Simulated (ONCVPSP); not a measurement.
## Gd: ONCV pseudisation with PBE, scalar-relativistic reference atom.

* Element: Gd
* Generator: ONCVPSP 4.0.1
* Type: optimised norm-conserving Vanderbilt (ONCV)
* Functional: PBE
* Relativity: scalar-relativistic
* Frozen core: [Kr] 4d10
* Valence charge: 18
* Reference configuration: 4f7 5s2 5p6 5d1 6s2
* Partial waves: 5s+6s: rc 1.85 bohr, ncon 4, nbas 9, qcut 7 1/bohr, 2 projectors; 5p: rc 2.55 bohr, ncon 4, nbas 7, qcut 5.1 1/bohr, 3 projectors, debl 1.4 Ha; 5d: rc 3.75 bohr, ncon 4, nbas 8, qcut 4.6 1/bohr, 3 projectors, debl 0.8 Ha; 4f: rc 0.80 bohr, ncon 4, nbas 9, qcut 20.2 1/bohr, 1 projector
* Local potential: polynomial inside 0.50 bohr (lpopt 3, dvloc0 4 Ha)
* Core correction: none

All-electron outer shells of the reference configuration (PBE, scalar-relativistic, ld1.x):

| shell | level (eV) | outermost node (bohr) | outermost maximum (bohr) |
| --- | --- | --- | --- |
| 4d | -147.72 | 0.27 | 0.56 |
| 5s | -49.74 | 0.65 | 1.20 |
| 5p | -27.26 | 0.70 | 1.35 |
| 4f | -8.70 | – | 0.56 |
| 6s | -4.13 | 1.60 | 3.37 |
| 5d | -2.53 | 0.79 | 1.95 |

What the tests gave:

* Cutoffs needed: 176 Ha and 194 Ha (the cutoffs (Ha) at which the residual kinetic energy of the hardest occupied pseudo-wave falls to 1 and 0.1 mHa per electron)
* Ghost test: ghosts flagged at negative energy: s at -1131.8 eV, p at -351.7 eV, d at -172.7 eV; GHOST(+) flagged for s at 74.3 eV; a true bound ghost makes a file unfit for plane-wave use
* Configuration tests: 1 of 4 tests not solved or not reliable

Generation and tests took about 4.8 s on one core of a shared server CPU.
